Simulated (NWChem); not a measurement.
Species: C₂HCl₂ cation

```xyz
5

Cl    -0.2604    -2.0801     0.0000
C      0.2423    -0.6028     0.0000
C      0.6787     0.6211     0.0000
Cl    -0.3247     1.9803     0.0000
H      1.7781     0.7557     0.0000
```
Atoms are numbered in this order, from 1.

Results from NWChem. Pople sets run with spherical d functions. Geometry: optimised at PBE0/def2-SVP. Vzz is the largest principal value of the second derivative of the potential at the nucleus (NWChem prints the opposite sign); η is the asymmetry. Non-relativistic.

| level | Vzz Cl1 (a.u.) | η Cl1 | Vzz Cl4 (a.u.) | η Cl4 |
|---|---|---|---|---|
| B3LYP/def2-SVP | 3.143 | 0.98 | 4.574 | 0.15 |
| B3LYP/def2-TZVP | 3.462 | 0.99 | 5.087 | 0.15 |
| CAM-B3LYP/6-31G* | 3.565 | 0.87 | 4.870 | 0.12 |
| CAM-B3LYP/cc-pVTZ | ? | 0.99 | ? | 0.13 |

### Question
What belongs in the gaps?

### Answer

- CAM-B3LYP/cc-pVTZ, Vzz Cl1 (a.u.): 3.226
- CAM-B3LYP/cc-pVTZ, Vzz Cl4 (a.u.): 4.735
